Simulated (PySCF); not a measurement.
Compound: In(NH3)Et3, C6H18InN.
SMILES: `C[CH2][In](<-[NH3])([CH2]C)[CH2]C`

Jobs on this species (26 atoms, 110 electrons) with PySCF (density fitting). Hardware of each: one thread, AMD EPYC (x86_64) (shared host). Other jobs ran on the host; a repeat could differ by tens of per cent or more. Peak memory is the resident size of the whole Python process, interpreter and libraries included.

```tsv
level and settings	work	basis functions	SCF cycles	wall time	peak memory
B3LYP/def2-SVPD	10 singlets by full TDDFT, 4 Tamm–Dancoff triplets, polarisability, density and orbital grids written	316	?	?	?
wB97X-D/pcSseg-1 (def2-TZVP on In)	shieldings	259	12	3.2 min	1.6 GiB
PBE0-D3(BJ)/def2-SVP, grid level 1	geometry optimisation from a GFN2-xTB start shaken at random	214	108	20 min	1.0 GiB
PBE0/pcSseg-1 (def2-TZVP on In)	shieldings, charges and field gradients, density and orbital grids written	259	13	3.3 min	1.4 GiB
```

Q: Fill in the missing figures.

A: 
- B3LYP/def2-SVPD; 10 singlets by full TDDFT, 4 Tamm–Dancoff triplets, polarisability, density and orbital grids written: 4.2 min, 1.5 GiB, 14 SCF cycles

Q: What do all jobs in the table cost together?

A: About 31 min; the longest takes about 65 % of that, and about 6.2 times as long as the shortest.
